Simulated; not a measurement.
Computed with an electronic-structure code on PBE0-D4/def2-TZVP structures; ΔE is electronic, products minus reactants. CBS: MP2 limit from def2 TZ/QZ plus the TZ coupled-cluster correction, frozen cores. This one scheme is used for every species. DFT in def2-TZVPP. One conformer a species, not always the lowest.

Reaction (ligand exchange at the Si–C bond): `N#C[Si](F)(F)F` + NH₃ → `N[Si](F)(F)F` + `C#N`

`N#C[Si](F)(F)F`:

```xyz
6

N     0.407    2.333    0.542
C     0.214    1.229    0.285
Si   -0.091   -0.520   -0.121
F    -0.445   -1.297    1.187
F     1.195   -1.131   -0.765
F    -1.281   -0.614   -1.128
```

NH₃:

Cartesian coordinates in Å:
```
N -0.203 -0.098 0.169
H 0.048 -0.770 -0.545
H -0.486 0.750 -0.307
H 0.642 0.119 0.683
```

`N[Si](F)(F)F`:

Cartesian coordinates in Å:
```
N 0.531 0.338 -0.843
Si -0.271 -0.238 0.506
F -1.641 0.469 0.847
F 0.635 -0.049 1.780
F -0.615 -1.761 0.304
H 1.084 1.178 -0.820
H 0.278 0.062 -1.775
```

`C#N`:

Z-matrix (Å, degrees):
```
C
N 1 1.146
H 1 1.069 2 180.0
```

```tsv
level	ΔE (kcal/mol)	difference from CCSD(T)/CBS
LDA (SPW92)	-13.5	-1.0
PBE-D4	-10.8	1.7
BLYP-D4	-11.0	1.5
r2SCAN-D4	-12.3	0.2
B97M-V	-11.2	1.3
PBE0-D4	-12.3	0.2
r2SCAN0-D4	-13.5	-1.0
BHLYP-D4	-13.9	-1.4
PBE-QIDH	-12.8	-0.3
revPBE	-9.8	2.7
r2SCAN	-12.3	0.2
CAM-B3LYP	-13.7	-1.2
CCSD(T)/def2-SVP	-12.6	-0.1
HF/CBS(def2)	-14.7	-2.2
MP2/CBS(def2)	-12.3	0.2
CCSD/CBS(def2)	-13.1	-0.6
CCSD(T)/CBS	-12.5	0
```

**Question.** What do rigid-rotor, harmonic-oscillator terms from PBE0-D4/def2-TZVP frequencies (298.15 K, 1 bar) make of the CCSD(T)/CBS value? (An estimate is asked.)

**Answer.** The calculation gave: ΔZPE = -0.5 kcal/mol, ΔH = -13.1 kcal/mol, ΔS = 12 J/(mol·K), ΔG = -14.0 kcal/mol.

Largest T1 diagnostic among the species: 0.014.

In def2-TZVPP, CCSD(T) changes the Hartree–Fock value by +2.8 kcal/mol (the triples alone add +0.6 kcal/mol) and MP2 changes it by +3.0 kcal/mol. From r2SCAN to r2SCAN0 (25 % exact exchange), in def2-TZVPP and without D4, ΔE moves by −1.2 kcal/mol.

CCSD(T)/CBS has its own doubt, a few kJ/mol and more with outer-core shells, so smaller differences from it don't rank the levels.

Wall times of runs on species here (3 to 7 atoms): BLYP-D4/def2-TZVPP single point (4 runs), 0.3 to 2.4 s each; PBE0-D4/def2-TZVPP single point (4 runs), 0.3 to 3.5 s each; BHLYP-D4/def2-TZVPP single point (4 runs), 0.35 to 6 s each; r2SCAN-D4/def2-TZVPP single point (4 runs), 0.6 to 9 s each; PBE0-D4/def2-TZVP relaxation (4 runs), 1.3 to 48 s each; PBE0-D4/def2-TZVP vibrational analysis (4 runs), 3.6 s to 2.8 min each. They ran on 2 to 4 threads of AMD EPYC 7R13 or Arm Neoverse V2 (where recorded). Some hosts were shared, so the times are rough. The program was a development build.
